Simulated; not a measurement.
**Nudged elastic band run: AsH2S, charge -1**

Input file:

```yaml
crystal:
  periodic: [false, false, false]
  atoms:
    - { symbol: S, position_ang: [-1.670457, 0.041764, 0.950106] }
    - { symbol: As, position_ang: [0.108961, -0.602924, -0.129401] }
    - { symbol: H, position_ang: [0.247834, 0.386363, -1.351949] }
    - { symbol: H, position_ang: [1.313652, 0.174797, 0.531254] }
total_charge: -1
basis:
  gaussian: { orbitals: def2-SVP }
hamiltonian:
  xc: b3lyp
  dispersion: d4
neb:
  order_check: false
  images: 7
  f_tol: 0.03
  max_iterations: 60
  final_atoms:
    - { symbol: S, position_ang: [-1.18440178, 0.34220685, -0.00949177] }
    - { symbol: As, position_ang: [0.59392528, -1.10172865, 0.38411297] }
    - { symbol: H, position_ang: [-0.97335567, 0.76592288, -1.29379694] }
    - { symbol: H, position_ang: [1.56382217, -0.00640108, 0.91918574] }
  initial_path:
    images:
      - { positions_ang: [[-1.670457, 0.041764, 0.950106], [0.108961, -0.602924, -0.129401], [0.247834, 0.386363, -1.351949], [1.313652, 0.174797, 0.531254]] }
      - { positions_ang: [[-1.60921599, 0.08776004, 0.80818872], [0.17585162, -0.64654595, -0.11446719], [0.0851822, 0.39562788, -1.24147952], [1.34817217, 0.16315802, 0.54776799]] }
      - { positions_ang: [[-1.54797498, 0.13375608, 0.66627144], [0.24274225, -0.69016789, -0.09953339], [-0.0774696, 0.40489277, -1.13101003], [1.38269233, 0.15151905, 0.56428198]] }
      - { positions_ang: [[-1.48673398, 0.17975212, 0.52435416], [0.30963287, -0.73378984, -0.08459958], [-0.24012139, 0.41415765, -1.02054055], [1.4172125, 0.13988007, 0.58079597]] }
      - { positions_ang: [[-1.42549297, 0.22574816, 0.38243688], [0.37652349, -0.77741179, -0.06966578], [-0.40277319, 0.42342253, -0.91007107], [1.45173267, 0.1282411, 0.59730996]] }
      - { positions_ang: [[-1.36522017, 0.25486283, 0.28445472], [0.43087394, -0.858491, 0.04377891], [-0.54541881, 0.50904762, -1.00600254], [1.47975504, 0.09458055, 0.67777891]] }
      - { positions_ang: [[-1.30494738, 0.2839775, 0.18647256], [0.48522438, -0.93957022, 0.1572236], [-0.68806443, 0.59467271, -1.10193401], [1.50777742, 0.06092001, 0.75824785]] }
      - { positions_ang: [[-1.24467458, 0.31309218, 0.08849039], [0.53957483, -1.02064944, 0.27066828], [-0.83071005, 0.68029779, -1.19786548], [1.5357998, 0.02725946, 0.8387168]] }
      - { positions_ang: [[-1.18440178, 0.34220685, -0.00949177], [0.59392528, -1.10172865, 0.38411297], [-0.97335567, 0.76592288, -1.29379694], [1.56382217, -0.00640108, 0.91918574]] }
```

Launched with:

```bash
$ dft run input.yaml --threads 1 --pin off --max-ram 2048MiB --backend cpu --events-out ev --progress --plain --runs-dir out
```

Output, in part (warnings, iteration lines, the closing report on the highest movable image, with atoms numbered from 0):

```
NEB end point (image 0): max|allowed force component| = 4.537e-3 eV/Å (the criterion of neb.relax_end_points is 1.000e-2)
NEB end point (image 8): max|allowed force component| = 8.036e-3 eV/Å (the criterion of neb.relax_end_points is 1.000e-2)
NEB iter   1: max|band force component| = 3.904e0 eV/Å  barrier→ = 1.8496 eV  barrier← = 1.5220 eV  Δτ_max = 0.1385 Å  (219 SCF iters)
NEB iter   2: max|band force component| = 6.979e-1 eV/Å  barrier→ = 1.3190 eV  barrier← = 0.9915 eV  Δτ_max = 0.0594 Å  (198 SCF iters)
NEB iter   3: max|band force component| = 3.998e-1 eV/Å  barrier→ = 1.2826 eV  barrier← = 0.9551 eV  CI = image 4  Δτ_max = 0.0746 Å  (186 SCF iters)
NEB iter   4: max|band force component| = 3.449e-1 eV/Å  barrier→ = 1.2999 eV  barrier← = 0.9724 eV  CI = image 4  Δτ_max = 0.0200 Å  (189 SCF iters)
NEB iter   5: max|band force component| = 7.490e-2 eV/Å  barrier→ = 1.2949 eV  barrier← = 0.9674 eV  CI = image 4  Δτ_max = 0.0072 Å  (177 SCF iters)
NEB iter   6: max|band force component| = 1.488e-2 eV/Å  barrier→ = 1.2949 eV  barrier← = 0.9674 eV  CI = image 4  Δτ_max = 0.0000 Å  (340 SCF iters)
Total energy: -71699.75852948 eV, -2634.9175261164 hartree
Atom 0 at    -1.578775     0.303105     0.396871 Å, force     0.001135     0.005435    -0.008957 eV/Å
Atom 1 at     0.474100    -0.823710    -0.131203 Å, force     0.009415    -0.008288    -0.001288 eV/Å
Atom 2 at    -0.362125     0.381489    -0.851641 Å, force    -0.011936     0.001885     0.010041 eV/Å
Atom 3 at     1.466791     0.139116     0.585983 Å, force     0.001385     0.000968     0.000204 eV/Å
Dipole moment:     0.495284    -0.266633    -0.173196 e Å
```

The forces met the threshold. A vibrational analysis at the climbing image gives one clearly imaginary mode, 945i cm⁻¹: a first-order saddle point. The orbitals stay closed-shell, which can raise the energy where a bond breaks towards radicals; this wasn't checked here. Limits of this set-up: an anion without diffuse functions, the dipole of an ion depends on the origin.

Final band (atoms are numbered from 1 in the order of the input):

```csv
image,path coordinate (Å),energy (eV),As2–H3 (Å),S1–H3 (Å)
0,0.00,0.00,1.58,3.02
1,0.28,0.15,1.54,2.72
2,0.56,0.59,1.51,2.40
3,0.84,1.08,1.53,2.08
4,1.12,1.29,1.63,1.75
5,1.44,1.03,1.96,1.43
6,1.76,0.70,2.36,1.35
7,2.09,0.42,2.72,1.35
8,2.41,0.33,2.96,1.37
```

Run time: 80 s on 1 thread of Arm Neoverse V1 (shared host), peak memory 0.12 GiB.
